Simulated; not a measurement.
N IV, 4 electrons, occupied as [He] 2s1.5 3s0.5 (fractional occupations, a model configuration). Method: non-relativistic Kohn-Sham, LDA (Slater exchange, VWN5 correlation), spin-polarised, spherical densities, point nucleus; open shells are filled with parallel spins first; computed with a radial shooting solver on a logarithmic mesh with Libxc functionals.

Radial electron density D(r) = 4 pi r^2 rho(r):

```
   r/bohr * D(r) (the largest magnitude, 7.34, reaches the edge; | marks zero)
  0.01587 |   *
  0.01775 |    *
  0.02002 |     *
  0.02239 |      *
  0.02504 |        *
  0.02801 |         *
  0.03133 |           *
  0.03505 |              *
  0.03951 |                 *
   0.0442 |                    *
  0.04943 |                       *
  0.05529 |                           *
  0.06185 |                              *
  0.06917 |                                   *
  0.07799 |                                       *
  0.08724 |                                           *
  0.09758 |                                               *
   0.1091 |                                                  *
   0.1221 |                                                    *
   0.1376 |                                                      *
    0.154 |                                                      *
   0.1722 |                                                     *
   0.1926 |                                                  *
   0.2154 |                                              *
    0.241 |                                        *
   0.2717 |                                  *
   0.3039 |                           *
   0.3399 |                     *
   0.3802 |                *
   0.4252 |            *
   0.4756 |          *
   0.5363 |         *
   0.5998 |         *
   0.6709 |         *
   0.7504 |          *
   0.8394 |           *
   0.9464 |           *
    1.059 |          *
    1.184 |        *
    1.324 |      *
    1.481 |    *
    1.657 |   *
    1.868 |  *
    2.089 | *
    2.337 | *
    2.614 | *
    2.924 | *
     3.27 |*
    3.687 |*
    4.124 |*
    4.613 *
     5.16 *
    5.771 *
    6.455 *
    7.278 *
```

D(r) has 2 maxima, at r = 0.147, 0.881 bohr, and minima at 0.558 bohr, inside which lie 2.07 electrons.

Run time: the calculation behind this needed 0.06 s of wall time on one thread (processor not recorded).
